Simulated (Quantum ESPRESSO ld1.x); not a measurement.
The technetium ion Tc10+, 33 electrons, occupied as [Ar] 3d10 4s2 4p3. Method: scalar-relativistic Kohn-Sham, LDA (Slater exchange, Perdew-Zunger correlation), spin-polarised, spherical densities, point nucleus; open shells are filled with parallel spins first; computed with ld1.x of Quantum ESPRESSO 7.5.

Unscreened Slater integrals over Kohn-Sham orbitals (hartree). They are taken over the spin-up orbitals.

\begin{tabular}{lr}
integral & value \\ \hline
F0(4p,4p) & 0.87479 \\
F2(4p,4p) & 0.46492 \\
F0(4p,4s) & 0.89858 \\
G1(4p,4s) & 0.61556 \\
F0(4p,3d) & 1.1178 \\
F2(4p,3d) & 0.28819 \\
G1(4p,3d) & 0.096343 \\
G3(4p,3d) & 0.094112 \\
F0(4p,3p) & 1.1104 \\
F2(4p,3p) & 0.29859 \\
G0(4p,3p) & 0.079598 \\
G2(4p,3p) & 0.095396 \\
F0(4s,4s) & 0.92510 \\
F0(4s,3d) & 1.1679 \\
G2(4s,3d) & 0.10512 \\
F0(4s,3p) & 1.1600 \\
G1(4s,3p) & 0.10254 \\
F0(3d,3d) & 2.3021 \\
F2(3d,3d) & 1.1385 \\
F4(3d,3d) & 0.72427 \\
F0(3d,3p) & 2.2184 \\
F2(3d,3p) & 1.0723 \\
G1(3d,3p) & 1.2477 \\
G3(3d,3p) & 0.79473 \\
F0(3p,3p) & 2.1720 \\
F2(3p,3p) & 1.0933 \\
\end{tabular}

Derived for the open shells (J is the average intra-shell exchange parameter used in DFT+U). 4p: J = F2/5 = 0.09298 hartree.

Time and hardware: the calculation behind this took 1.6 s of wall time on one thread (processor not recorded).
